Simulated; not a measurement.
A set of 12 reactions (substitution), with CCSD(T)/CBS values in kJ/mol:

```json
{"reaction": "`CCC(C)Br` + `OC(F)F` → `CCOC(F)F` + `CCBr`", "ΔE": "54.1"}
{"reaction": "`CCCC=O` + `O[SiH2][SiH3]` → `O=CO[SiH2][SiH3]` + `CCC`", "ΔE": "-39.9"}
{"reaction": "`ClC1BCC1` + H–F → `FC1BCC1` + HCl", "ΔE": "25.9"}
{"reaction": "`[CH3][GeH2][Se]C` + `[OH][Au]` → `C[O][Au]` + `[CH3][GeH2][SeH]`", "ΔE": "51.7"}
{"reaction": "`CC[SiH2]Br` + `[SH][SnH3]` → `CC[S][SnH3]` + `[SiH3]Br`", "ΔE": "49.7"}
{"reaction": "`C=C(O)BCl` + H–F → `C=C(F)BCl` + H₂O", "ΔE": "13.2"}
{"reaction": "`FC(F)=C(F)C(F)(F)F` + H₂Te → `FC(F)(F)[TeH]` + `FC=C(F)F`", "ΔE": "13.6"}
{"reaction": "`FCC(F)CC(F)F` + NH₃ → `NCC(F)F` + `FCCF`", "ΔE": "47.8"}
{"reaction": "`CCC[BH][AlH2]` + `OBF` → `CCOBF` + `C[BH][AlH2]`", "ΔE": "38.7"}
{"reaction": "`C/C=C/Cl` + HBr → `C/C=C/Br` + HCl", "ΔE": "-6.1"}
{"reaction": "`CB(O)[SiH3]` + `C[SiH](S)S` → `CS[SiH](C)S` + `OB[SiH3]`", "ΔE": "62.3"}
{"reaction": "`[SiH3][CH2][GaH][SH]` + H–F → `F[CH2][GaH][SH]` + SiH₄", "ΔE": "128.4"}
```

Program: an electronic-structure code. Geometries: PBE0-D4/def2-TZVP. ΔE: electronic, gas phase. CBS: MP2 limit from def2 TZ/QZ plus the TZ coupled-cluster correction, frozen cores. This one scheme is used for every species. Double bonds are as drawn, so ΔE can hold a change between cis and trans. Functionals use def2-TZVPP. B3LYP here is the variant with VWN-RPA as its local correlation; programs differ in this. Elements past krypton have def2 core potentials. For Au, Br, Ga, Ge, Se, Sn, Te outer-core shells are correlated without core-valence functions, which leaves a few kJ/mol of doubt a bond. Scalar relativity is left out up to krypton. Each species was taken in one conformer, which may not be the lowest. Close contacts that the SMILES don't draw, and that count in the energies: B···Cl 2.26 Å in `ClC1BCC1`.

Give the mean, mean absolute and largest difference (level minus CCSD(T)/CBS, kJ/mol) for: PBE-D4, r2SCAN-D4, PBE0-D4, B3LYP-D4, ωB97M-V, B2PLYP, PBE, r2SCAN, HF/def2-TZVPP, CCSD/def2-TZVPP, CCSD(T)/def2-TZVPP, MP2/def2-QZVPP, HF/CBS(def2), MP2/CBS(def2). (Best estimate.)

The program gave:
| level | mean | mean absolute | largest |
| --- | --- | --- | --- |
| PBE-D4 | -5.0 | 5.8 | -18.4 |
| r2SCAN-D4 | -4.5 | 7.7 | -16.8 |
| PBE0-D4 | -2.3 | 4.5 | -10.0 |
| B3LYP-D4 | -6.9 | 7.3 | -22.1 |
| ωB97M-V | -2.9 | 5.5 | -15.7 |
| B2PLYP | -5.7 | 6.9 | -19.4 |
| PBE | -7.0 | 8.7 | -25.6 |
| r2SCAN | -5.1 | 8.4 | -18.7 |
| HF/def2-TZVPP | -9.9 | 14.3 | -31.9 |
| CCSD/def2-TZVPP | -1.7 | 4.7 | 11.4 |
| CCSD(T)/def2-TZVPP | -1.0 | 3.3 | 9.6 |
| MP2/def2-QZVPP | 3.8 | 4.5 | 12.4 |
| HF/CBS(def2) | -10.1 | 14.3 | -31.6 |
| MP2/CBS(def2) | 4.2 | 5.5 | 14.9 |

The largest T1 diagnostic in the set is 0.033, for `C[O][Au]` (customary mark 0.02).

CCSD(T)/CBS is a level of theory with its own doubt, and the functionals carry their triple-zeta basis error, so these figures describe this set and don't rank the functionals.

Wall times of runs on species here (2 to 15 atoms): PBE-D4/def2-TZVPP single point (45 runs), 0.2 to 15 s each on 2 to 4 threads, plus one NVIDIA H100 GPU for 3 of the runs; B3LYP-D4/def2-TZVPP single point (45 runs), 0.25 to 13 s each on 2 to 4 threads, plus one NVIDIA H100 GPU for 3 of the runs; B97M-V/def2-TZVPP single point (37 runs), 0.45 to 19 s each on 2 to 4 threads, plus one NVIDIA H100 GPU for 3 of the runs; wB97M-V/def2-TZVPP single point (45 runs), 0.55 to 26 s each on 2 to 4 threads, plus one NVIDIA H100 GPU for 3 of the runs; MP2/def2-QZVPP single point (34 runs), 4.4 to 48 s each on 2 to 4 threads, plus one NVIDIA H100 GPU for 4 of the runs; PBE0-D4/def2-TZVP vibrational analysis (37 runs), 0.8 s to 7.1 min each on 2 to 4 threads, plus one NVIDIA H100 GPU for 3 of the runs. They ran on various AMD EPYC, Arm Neoverse and Intel Xeon processors (where recorded). Some hosts and some GPUs were shared, and the program was a development build.
